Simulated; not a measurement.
Results of a calculation; reference values are marked as such.
All-electron atom: Cd+ in [Kr] 4d10 5s1 (the NIST ground configuration). Code: a radial shooting solver on a logarithmic mesh with Libxc functionals. Model: Dirac Kohn-Sham, XLYP, spin-unpolarised, spherical densities, point nucleus.

Normalised radial functions P(r) = r R(r) (large component), r in bohr:

r,5p3/2
0.003425,0.0015
0.003956,0.0019
0.004605,0.0025
0.005318,0.0033
0.006192,0.0044
0.00715,0.0057
0.008324,0.0075
0.009614,0.0096
0.01119,0.0124
0.01293,0.0158
0.01505,0.0203
0.01738,0.0255
0.02023,0.0320
0.02336,0.0393
0.02698,0.0477
0.03141,0.0576
0.03628,0.0675
0.04223,0.0781
0.04877,0.0872
0.05678,0.0946
0.06557,0.0979
0.07634,0.0953
0.08816,0.0854
0.1026,0.0654
0.1185,0.0368
0.138,-0.0024
0.1594,-0.0452
0.1855,-0.0904
0.2143,-0.1258
0.2494,-0.1461
0.2881,-0.1416
0.3354,-0.1070
0.3873,-0.0472
0.4509,0.0362
0.5207,0.1202
0.6014,0.1916
0.7001,0.2347
0.8085,0.2318
0.9412,0.1776
1.087,0.0835
1.265,-0.0472
1.461,-0.1841
1.701,-0.3247
1.965,-0.4397
2.287,-0.5291
2.642,-0.5757
3.075,-0.5805
3.552,-0.5449
4.135,-0.4724
4.775,-0.3817
5.559,-0.2760
6.42,-0.1815
7.474,-0.1031
8.632,-0.0533
10.05,-0.0230
11.6,-0.0088

5p3/2 (empty): eigenvalue -7.463 eV, 3 radial nodes at r = 0.137, 0.423, 1.20 bohr, <r> = 3.50 bohr, 90 % of the charge inside 5.27 bohr.

Cost: the run behind this took 0.19 s on one thread (processor not recorded).
